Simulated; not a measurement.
def2 core potentials replace the inner electrons of Sn.

The numbers are results of an electronic-structure code with PBE0-D3(BJ)/def2-SVP, not measurements. No frequencies were computed at this level.

Input:
```yaml
crystal:
  periodic: [false, false, false]
  atoms:
    - { symbol: C, position_ang: [-1.330304, 3.678224, -0.840675] }
    - { symbol: C, position_ang: [-1.910754, 2.61206, -0.291754] }
    - { symbol: C, position_ang: [-1.984227, 1.304656, -0.913161] }
    - { symbol: Sn, position_ang: [-0.237942, -0.15947, -0.11859] }
    - { symbol: N, position_ang: [0.70581, 0.180375, 1.815986] }
    - { symbol: C, position_ang: [0.530077, -0.81785, 2.841241] }
    - { symbol: C, position_ang: [0.544294, 1.507961, 2.3539] }
    - { symbol: N, position_ang: [-0.568276, -2.293526, -0.180058] }
    - { symbol: C, position_ang: [-0.534927, -2.886622, -1.49576] }
    - { symbol: C, position_ang: [-1.698453, -2.790736, 0.565554] }
    - { symbol: N, position_ang: [1.416388, -0.058691, -1.472033] }
    - { symbol: C, position_ang: [2.578077, -0.787513, -1.013101] }
    - { symbol: C, position_ang: [1.79957, 1.260558, -1.916299] }
    - { symbol: H, position_ang: [-1.30468, 4.631701, -0.342618] }
    - { symbol: H, position_ang: [-0.87296, 3.630651, -1.815472] }
    - { symbol: H, position_ang: [-2.356878, 2.701135, 0.69183] }
    - { symbol: H, position_ang: [-1.808443, 1.313975, -1.984938] }
    - { symbol: H, position_ang: [-2.878771, 0.745522, -0.654724] }
    - { symbol: H, position_ang: [1.339825, -0.712175, 3.569752] }
    - { symbol: H, position_ang: [0.594893, -1.806693, 2.393434] }
    - { symbol: H, position_ang: [-0.420319, -0.718957, 3.382179] }
    - { symbol: H, position_ang: [0.628233, 2.243573, 1.55544] }
    - { symbol: H, position_ang: [-0.41249, 1.653692, 2.871155] }
    - { symbol: H, position_ang: [1.345149, 1.692546, 3.076014] }
    - { symbol: H, position_ang: [0.257203, -2.428906, -2.081489] }
    - { symbol: H, position_ang: [-0.323441, -3.954524, -1.390121] }
    - { symbol: H, position_ang: [-1.48539, -2.783487, -2.032924] }
    - { symbol: H, position_ang: [-1.562582, -3.862766, 0.735338] }
    - { symbol: H, position_ang: [-1.756168, -2.296093, 1.532977] }
    - { symbol: H, position_ang: [-2.652785, -2.65481, 0.0404] }
    - { symbol: H, position_ang: [2.269092, -1.759472, -0.634172] }
    - { symbol: H, position_ang: [3.250383, -0.936478, -1.862864] }
    - { symbol: H, position_ang: [3.128199, -0.255689, -0.229038] }
    - { symbol: H, position_ang: [2.336452, 1.833704, -1.151436] }
    - { symbol: H, position_ang: [0.916889, 1.81798, -2.22136] }
    - { symbol: H, position_ang: [2.459057, 1.156542, -2.78251] }
basis:
  gaussian: { orbitals: def2-svp }
hamiltonian:
  xc: pbe0
  dispersion: d3bj
relax:
  max_steps: 150
```

Output:

```
[...]
these checks for a lower state are left out or cut short: starts, cluster_reference, orbital_swaps, neighbouring_geometries, increment
3619 factors; integrals over basis functions are off by at most 3.8e-4 eV
mean field -19981.00236220 eV, -734.2882932009 hartree, gradient 1.5e-5 eV, S^2 0.000000; 0 other end points of the search recorded, 0 dependent functions left out
reference -19981.00240428 eV, -734.2882947474 hartree; 60, 60 occupied and 249, 249 virtual orbitals, 3619 factors
relax step  13: F+E_penalty+E_count = -19981.98404314 eV  Δ(F+E_penalty+E_count) = -3.747e-3 eV  max|allowed force component| = 9.752e-2 eV/Å  Δτ_max = 0.0627 Å  (31 SCF iters, accepted)
these checks for a lower state are left out or cut short: starts, cluster_reference, orbital_swaps, neighbouring_geometries, increment
3619 factors; integrals over basis functions are off by at most 3.8e-4 eV
mean field -19981.00274609 eV, -734.2883073088 hartree, gradient 1.6e-5 eV, S^2 0.000000; 0 other end points of the search recorded, 0 dependent functions left out
reference -19981.00278817 eV, -734.2883088550 hartree; 60, 60 occupied and 249, 249 virtual orbitals, 3619 factors
relax step  14: F+E_penalty+E_count = -19981.98580544 eV  Δ(F+E_penalty+E_count) = -1.762e-3 eV  max|allowed force component| = 7.235e-2 eV/Å  Δτ_max = 0.0790 Å  (31 SCF iters, accepted)
these checks for a lower state are left out or cut short: starts, cluster_reference, orbital_swaps, neighbouring_geometries, increment
3619 factors; integrals over basis functions are off by at most 3.8e-4 eV
mean field -19981.00368423 eV, -734.2883417846 hartree, gradient 1.5e-5 eV, S^2 0.000000; 0 other end points of the search recorded, 0 dependent functions left out
reference -19981.00372628 eV, -734.2883433301 hartree; 60, 60 occupied and 249, 249 virtual orbitals, 3619 factors
relax step  15: F+E_penalty+E_count = -19981.98678729 eV  Δ(F+E_penalty+E_count) = -9.818e-4 eV  max|allowed force component| = 6.593e-2 eV/Å  Δτ_max = 0.0371 Å  (32 SCF iters, accepted)
these checks for a lower state are left out or cut short: starts, cluster_reference, orbital_swaps, neighbouring_geometries, increment
3619 factors; integrals over basis functions are off by at most 3.8e-4 eV
mean field -19981.00387201 eV, -734.2883486857 hartree, gradient 2.4e-5 eV, S^2 0.000000; 0 other end points of the search recorded, 0 dependent functions left out
reference -19981.00391408 eV, -734.2883502315 hartree; 60, 60 occupied and 249, 249 virtual orbitals, 3619 factors
relax step  16: F+E_penalty+E_count = -19981.98715626 eV  Δ(F+E_penalty+E_count) = -3.690e-4 eV  max|allowed force component| = 3.383e-2 eV/Å  Δτ_max = 0.0114 Å  (25 SCF iters, accepted)
these checks for a lower state are left out or cut short: starts, cluster_reference, orbital_swaps, neighbouring_geometries, increment
3619 factors; integrals over basis functions are off by at most 3.8e-4 eV
mean field evaluation 128: about -19981.0039 eV, gradient 9.4e-4 eV
mean field -19981.00387732 eV, -734.2883488808 hartree, gradient 9.4e-6 eV, S^2 0.000000; 0 other end points of the search recorded, 0 dependent functions left out
reference -19981.00391938 eV, -734.2883504264 hartree; 60, 60 occupied and 249, 249 virtual orbitals, 3619 factors
relax step  17: F+E_penalty+E_count = -19981.98738717 eV  Δ(F+E_penalty+E_count) = -2.309e-4 eV  max|allowed force component| = 1.602e-2 eV/Å  Δτ_max = 0.0126 Å  (26 SCF iters, accepted)
these checks for a lower state are left out or cut short: starts, cluster_reference, orbital_swaps, neighbouring_geometries, increment
3619 factors; integrals over basis functions are off by at most 3.8e-4 eV
mean field -19981.00391185 eV, -734.2883501497 hartree, gradient 1.3e-5 eV, S^2 0.000000; 0 other end points of the search recorded, 0 dependent functions left out
reference -19981.00395391 eV, -734.2883516953 hartree; 60, 60 occupied and 249, 249 virtual orbitals, 3619 factors
relax step  18: F+E_penalty+E_count = -19981.98747176 eV  Δ(F+E_penalty+E_count) = -8.459e-5 eV  max|allowed force component| = 9.472e-3 eV/Å  Δτ_max = 0.0154 Å  (25 SCF iters, accepted)
these checks for a lower state are left out or cut short: starts, cluster_reference, orbital_swaps, neighbouring_geometries, increment
3619 factors; integrals over basis functions are off by at most 3.8e-4 eV
mean field -19981.00404074 eV, -734.2883548861 hartree, gradient 1.7e-5 eV, S^2 0.000000; 0 other end points of the search recorded, 0 dependent functions left out
reference -19981.00408279 eV, -734.2883564315 hartree; 60, 60 occupied and 249, 249 virtual orbitals, 3619 factors
relax step  19: F+E_penalty+E_count = -19981.98757036 eV  Δ(F+E_penalty+E_count) = -9.860e-5 eV  max|allowed force component| = 1.267e-2 eV/Å  Δτ_max = 0.0233 Å  (25 SCF iters, accepted)
these checks for a lower state are left out or cut short: starts, cluster_reference, orbital_swaps, neighbouring_geometries, increment
3619 factors; integrals over basis functions are off by at most 3.8e-4 eV
mean field -19981.00431308 eV, -734.2883648945 hartree, gradient 1.4e-5 eV, S^2 0.000000; 0 other end points of the search recorded, 0 dependent functions left out
reference -19981.00435512 eV, -734.2883664396 hartree; 60, 60 occupied and 249, 249 virtual orbitals, 3619 factors
relax step  20: F+E_penalty+E_count = -19981.98769410 eV  Δ(F+E_penalty+E_count) = -1.237e-4 eV  max|allowed force component| = 1.931e-2 eV/Å  Δτ_max = 0.0300 Å  (32 SCF iters, accepted)
these checks for a lower state are left out or cut short: starts, cluster_reference, orbital_swaps, neighbouring_geometries, increment
3619 factors; integrals over basis functions are off by at most 3.8e-4 eV
mean field -19981.00476336 eV, -734.2883814420 hartree, gradient 1.4e-5 eV, S^2 0.000000; 0 other end points of the search recorded, 0 dependent functions left out
reference -19981.00480539 eV, -734.2883829865 hartree; 60, 60 occupied and 249, 249 virtual orbitals, 3619 factors
relax step  21: F+E_penalty+E_count = -19981.98785720 eV  Δ(F+E_penalty+E_count) = -1.631e-4 eV  max|allowed force component| = 2.144e-2 eV/Å  Δτ_max = 0.0438 Å  (31 SCF iters, accepted)
these checks for a lower state are left out or cut short: starts, cluster_reference, orbital_swaps, neighbouring_geometries, increment
3619 factors; integrals over basis functions are off by at most 3.8e-4 eV
mean field evaluation 160: about -19981.0051 eV, gradient 1.5e-4 eV
mean field -19981.00506010 eV, -734.2883923470 hartree, gradient 1.4e-5 eV, S^2 0.000000; 0 other end points of the search recorded, 0 dependent functions left out
reference -19981.00510212 eV, -734.2883938911 hartree; 60, 60 occupied and 249, 249 virtual orbitals, 3619 factors
relax step  22: F+E_penalty+E_count = -19981.98799328 eV  Δ(F+E_penalty+E_count) = -1.361e-4 eV  max|allowed force component| = 2.165e-2 eV/Å  Δτ_max = 0.0285 Å  (32 SCF iters, accepted)
these checks for a lower state are left out or cut short: starts, cluster_reference, orbital_swaps, neighbouring_geometries, increment
3619 factors; integrals over basis functions are off by at most 3.8e-4 eV
mean field -19981.00519366 eV, -734.2883972553 hartree, gradient 1.4e-5 eV, S^2 0.000000; 0 other end points of the search recorded, 0 dependent functions left out
reference -19981.00523568 eV, -734.2883987996 hartree; 60, 60 occupied and 249, 249 virtual orbitals, 3619 factors
relax step  23: F+E_penalty+E_count = -19981.98811505 eV  Δ(F+E_penalty+E_count) = -1.218e-4 eV  max|allowed force component| = 2.898e-2 eV/Å  Δτ_max = 0.0286 Å  (32 SCF iters, accepted)
these checks for a lower state are left out or cut short: starts, cluster_reference, orbital_swaps, neighbouring_geometries, increment
3619 factors; integrals over basis functions are off by at most 3.8e-4 eV
mean field -19981.00525999 eV, -734.2883996927 hartree, gradient 1.4e-5 eV, S^2 0.000000; 0 other end points of the search recorded, 0 dependent functions left out
reference -19981.00530201 eV, -734.2884012370 hartree; 60, 60 occupied and 249, 249 virtual orbitals, 3619 factors
relax step  24: F+E_penalty+E_count = -19981.98813968 eV  Δ(F+E_penalty+E_count) = -2.463e-5 eV  max|allowed force component| = 2.623e-2 eV/Å  Δτ_max = 0.0249 Å  (32 SCF iters, accepted)
these checks for a lower state are left out or cut short: starts, cluster_reference, orbital_swaps, neighbouring_geometries, increment
3619 factors; integrals over basis functions are off by at most 3.8e-4 eV
mean field -19981.00533619 eV, -734.2884024931 hartree, gradient 9.4e-6 eV, S^2 0.000000; 0 other end points of the search recorded, 0 dependent functions left out
reference -19981.00537822 eV, -734.2884040376 hartree; 60, 60 occupied and 249, 249 virtual orbitals, 3619 factors
relax step  25: F+E_penalty+E_count = -19981.98824013 eV  Δ(F+E_penalty+E_count) = -1.005e-4 eV  max|allowed force component| = 1.387e-2 eV/Å  Δτ_max = 0.0040 Å  (25 SCF iters, accepted)
these checks for a lower state are left out or cut short: starts, cluster_reference, orbital_swaps, neighbouring_geometries, increment
3619 factors; integrals over basis functions are off by at most 3.8e-4 eV
mean field -19981.00534018 eV, -734.2884026399 hartree, gradient 6.2e-5 eV, S^2 0.000000; 0 other end points of the search recorded, 0 dependent functions left out
reference -19981.00538221 eV, -734.2884041844 hartree; 60, 60 occupied and 249, 249 virtual orbitals, 3619 factors
relax step  26: F+E_penalty+E_count = -19981.98828204 eV  Δ(F+E_penalty+E_count) = -4.191e-5 eV  max|allowed force component| = 9.100e-3 eV/Å  Δτ_max = 0.0021 Å  (22 SCF iters, accepted)
3619 factors; integrals over basis functions are off by at most 3.8e-4 eV
mean field evaluation 192: about -19980.1381 eV, gradient 1.9e1 eV
mean field -19981.00534018 eV, -734.2884026399 hartree, gradient 6.2e-5 eV, S^2 0.000000; 1 other end points of the search recorded, 0 dependent functions left out
reference -19981.00538221 eV, -734.2884041844 hartree; 60, 60 occupied and 249, 249 virtual orbitals, 3619 factors
Total energy: -19981.98832407 eV, -734.3245266315 hartree
Atom 0 at    -1.246206     3.712770    -0.906420 Å, force    -0.005214     0.001904    -0.002776 eV/Å
Atom 1 at    -1.762202     2.611676    -0.349506 Å, force     0.000104    -0.001352     0.000651 eV/Å
Atom 2 at    -1.752280     1.248108    -0.937430 Å, force    -0.000735     0.001922     0.000684 eV/Å
Atom 3 at    -0.265411    -0.106318    -0.113684 Å, force    -0.000148    -0.001036    -0.001799 eV/Å
Atom 4 at    -0.000688     0.113358     1.899701 Å, force     0.003656     0.001256     0.006448 eV/Å
Atom 5 at     0.704744    -0.925238     2.606157 Å, force    -0.000080     0.004087    -0.004843 eV/Å
Atom 6 at     0.162444     1.413947     2.492559 Å, force     0.002230    -0.003262    -0.001481 eV/Å
Atom 7 at    -0.728960    -2.085898    -0.225276 Å, force    -0.002297    -0.002137    -0.001533 eV/Å
Atom 8 at    -0.522875    -2.800441    -1.456130 Å, force    -0.001817     0.002469     0.001404 eV/Å
Atom 9 at    -1.786156    -2.612404     0.594614 Å, force     0.000877     0.001080    -0.001672 eV/Å
Atom 10 at     1.429095    -0.006606    -1.253239 Å, force     0.009100    -0.000669     0.000241 eV/Å
Atom 11 at     2.566815    -0.771598    -0.812707 Å, force    -0.003080     0.005331     0.001414 eV/Å
Atom 12 at     1.776532     1.189470    -1.970099 Å, force    -0.002082     0.002315     0.004038 eV/Å
Atom 13 at    -1.288718     4.678511    -0.397373 Å, force     0.001512    -0.000697    -0.000116 eV/Å
Atom 14 at    -0.767292     3.689388    -1.890922 Å, force     0.001367    -0.000697     0.002431 eV/Å
Atom 15 at    -2.236147     2.702781     0.636067 Å, force     0.001306    -0.000276    -0.000783 eV/Å
Atom 16 at    -1.551874     1.265218    -2.019870 Å, force     0.000901    -0.000577     0.001159 eV/Å
Atom 17 at    -2.708589     0.726675    -0.776789 Å, force     0.000225     0.000392    -0.000279 eV/Å
Atom 18 at     1.793959    -0.723925     2.705245 Å, force    -0.004422    -0.002070    -0.000350 eV/Å
Atom 19 at     0.589743    -1.891139     2.090670 Å, force     0.000410     0.003194     0.002422 eV/Å
Atom 20 at     0.306836    -1.044453     3.633753 Å, force     0.000770    -0.000026    -0.001002 eV/Å
Atom 21 at    -0.365960     2.187534     1.916093 Å, force     0.000850    -0.001434     0.001074 eV/Å
Atom 22 at    -0.249594     1.434060     3.521476 Å, force     0.000548    -0.000584    -0.002081 eV/Å
Atom 23 at     1.225462     1.731635     2.570219 Å, force    -0.004578    -0.001018    -0.000831 eV/Å
Atom 24 at     0.268123    -2.317483    -2.050610 Å, force    -0.001324    -0.000827     0.001026 eV/Å
Atom 25 at    -0.206464    -3.844659    -1.261211 Å, force    -0.000156     0.000615    -0.000430 eV/Å
Atom 26 at    -1.434787    -2.857395    -2.090839 Å, force     0.002732     0.000274     0.001896 eV/Å
Atom 27 at    -1.575501    -3.659460     0.890938 Å, force    -0.000023     0.000401    -0.000003 eV/Å
Atom 28 at    -1.888170    -2.026688     1.522222 Å, force     0.000118    -0.000564    -0.001095 eV/Å
Atom 29 at    -2.777583    -2.619949     0.089370 Å, force     0.002247     0.000087     0.001149 eV/Å
Atom 30 at     2.241522    -1.693296    -0.303907 Å, force     0.000842     0.003047    -0.001771 eV/Å
Atom 31 at     3.190799    -1.079519    -1.675170 Å, force    -0.000787     0.000399     0.001462 eV/Å
Atom 32 at     3.233715    -0.219348    -0.114723 Å, force    -0.004126    -0.003513    -0.004665 eV/Å
Atom 33 at     2.390602     1.905565    -1.380830 Å, force    -0.003728    -0.005326    -0.003762 eV/Å
Atom 34 at     0.875863     1.729656    -2.301245 Å, force     0.005324    -0.003472     0.002611 eV/Å
Atom 35 at     2.359005     0.945861    -2.880999 Å, force    -0.000523     0.000765     0.001162 eV/Å
Dipole moment:    -0.068811     0.125945    -0.051368 e Å
```

Cost: around 29 core-minutes (rough).
